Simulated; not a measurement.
Computed order of ionisation of niobium. At each step one electron was removed from each of the four highest sub-shells of the ion before, moves of one valence electron (up to charge 6) and the configuration listed by NIST were tried, and the lowest configuration was kept. Calculated with a radial shooting solver on a logarithmic mesh with Libxc functionals: scalar-relativistic Kohn-Sham, r2SCAN, spin-polarised, spherical densities, finite nucleus; meta-GGA in the generalised Kohn-Sham scheme; Fermi nuclear charge, rms radius of each element as measured or else 0.836 A^(1/3) + 0.57 fm. Open shells are filled with parallel spins first.

Nb: lowest configuration found [Kr] 4d4 5s1; NIST configuration same; margin to the next tried (eV) 1.081; IE (eV) 7.181; NIST IE (eV) 6.759; kind exp.
Nb+: lowest configuration found [Kr] 4d4; NIST configuration same; margin to the next tried (eV) 0.783; IE (eV) 14.953; NIST IE (eV) 14.320; kind semi-emp.
Nb2+: lowest configuration found [Kr] 4d3; NIST configuration same; margin to the next tried (eV) 3.256; IE (eV) 25.505; NIST IE (eV) 25.040; kind semi-emp.
Nb3+: lowest configuration found [Kr] 4d2; NIST configuration same; margin to the next tried (eV) 6.096; IE (eV) 37.292; NIST IE (eV) 37.61; kind exp.
Nb4+: lowest configuration found [Kr] 4d1; NIST configuration same; margin to the next tried (eV) 9.174; IE (eV) 49.970; NIST IE (eV) 50.573; kind exp.
Nb5+: lowest configuration found [Kr]; NIST configuration same; margin to the next tried (eV) 36.940; IE (eV) 103.14; NIST IE (eV) 102.07; kind semi-emp.
Nb6+: lowest configuration found [Ar] 3d10 4s2 4p5; NIST configuration same; margin to the next tried (eV) 26.474; IE (eV) 119.99; NIST IE (eV) 119.1; kind exp.
Nb7+: lowest configuration found [Ar] 3d10 4s2 4p4; NIST configuration same; margin to the next tried (eV) 27.016; IE (eV) 136.75; NIST IE (eV) 136; kind theory
Nb8+: lowest configuration found [Ar] 3d10 4s2 4p3; NIST configuration same; margin to the next tried (eV) 27.505; IE (eV) 161.48; NIST IE (eV) 159; kind semi-emp.
Nb9+: lowest configuration found [Ar] 3d10 4s2 4p2; NIST configuration same; margin to the next tried (eV) 19.388; IE (eV) 180.20; NIST IE (eV) 180; kind theory
Nb10+: lowest configuration found [Ar] 3d10 4s2 4p1; NIST configuration same; margin to the next tried (eV) 21.845; IE (eV) 198.68; NIST IE (eV) 200.3; kind semi-emp.
Nb11+: lowest configuration found [Ar] 3d10 4s2; NIST configuration same; margin to the next tried (eV) 25.080; IE (eV) 245.98; NIST IE (eV) 246.1; kind semi-emp.
Nb12+: lowest configuration found [Ar] 3d10 4s1; NIST configuration same; margin to the next tried (eV) 182.57; IE (eV) 269.25; NIST IE (eV) 268.59; kind exp.
Nb13+: lowest configuration found [Ar] 3d10; NIST configuration same; margin to the next tried (eV) 187.17; IE (eV) 485.62; NIST IE (eV) 483; kind semi-emp.

Reference values: NIST Atomic Spectra Database (exp. = measured, semi-emp. = semi-empirical, theory = theoretical value adopted there). Open shells are spherical and high-spin; term and fine-structure splittings are not resolved.

Timing: 15 timed runs behind this took 0.18 to 5.2 s of wall time each (median 0.23 s), on one thread (processor not recorded).
